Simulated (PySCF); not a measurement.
Predicted microwave data (PySCF, PBE0-D3(BJ)/def2-SVP geometry optimisation, gas phase) for one isomer of C3H10Si2:

| Quantity | Value |
| --- | --- |
| Rotational constants | A = 6504, B = 1386, C = 1182 MHz |
| Dipole components | \|μa\| = 0.31 D, \|μb\| = 0.52 D, \|μc\| = 0.01 D |
| Inertial defect | -14.88 u·Å² |
| κ | -0.92 |

Question: Which structure is it? (One computed conformer of each.)
A. `[CH3:1][SiH2:2]/[CH:3]=[CH:4]\[SiH3:5]` with C1–Si2–C3–C4 -176°
B. `C[SiH]1C[SiH2]C1`
C. `[CH2:1]1[CH2:2][SiH2:3][SiH2:4][CH2:5]1` with C5–C1–C2–Si3 52°, C1–C2–Si3–Si4 -26°, C2–Si3–Si4–C5 0°, Si3–Si4–C5–C1 26°
D. `C/C([SiH3])=C\[SiH3]`
E. `[CH3:1][CH:2]1[SiH2:3][CH2:4][SiH2:5]1` with C1–C2–Si3–C4 -145°, C2–Si3–C4–Si5 18°, Si3–C4–Si5–C2 -18°, C1–C2–Si5–C4 145°
F. `[CH3:1][SiH2:2]/[CH:3]=[CH:4]/[SiH3:5]` with C1–Si2–C3–C4 -114°

Answer: D. It is C/C([SiH3])=C\[SiH3], a near-prolate asymmetric top. The candidates at the same level (rigid rotor, commonest isotopes):

```tsv
SMILES	A (MHz)	B (MHz)	C (MHz)	μa (D)	μb (D)	μc (D)	Δ (u·Å²)	point group	rotor
C[SiH]1C[SiH2]C1	5391	2185	1917	0.69	0.00	0.25	-61.44	–	asymmetric top
C[SiH2]/C=C/[SiH3]	9924	996.7	959.3	0.63	0.58	0.07	-31.11	C1	near-prolate asymmetric top
CC1[SiH2]C[SiH2]1	3883	2964	1854	0.03	0.00	0.51	-28.01	Cs	asymmetric top
C[SiH2]/C=C\[SiH3]	8150	1261	1129	0.75	0.91	0.03	-15.10	near Cs	near-prolate asymmetric top
C1C[SiH2][SiH2]C1	3584	3229	1878	0.00	1.09	0.21	-28.33	Cs	asymmetric top
C/C([SiH3])=C\[SiH3]	6504	1386	1182	0.31	0.52	0.01	-14.88	near Cs	near-prolate asymmetric top
```

`C[SiH2]/C=C\[SiH3]` has A 25 % too high; `C1C[SiH2][SiH2]C1` has B 133 % too high; `C[SiH2]/C=C/[SiH3]` has A 53 % too high; `CC1[SiH2]C[SiH2]1` has B 114 % too high; `C[SiH]1C[SiH2]C1` has C 62 % too high. No structure here is proved a minimum.

Timing: 6 timed runs behind this (PBE0-D3(BJ)/def2-SVP geometry optimisation; inputs of 15 atoms) took 27 to 76 s of wall time each (median 47 s), on one thread of various Arm Neoverse and Intel Xeon processors (where recorded). Some hosts were shared, so the times are rough.
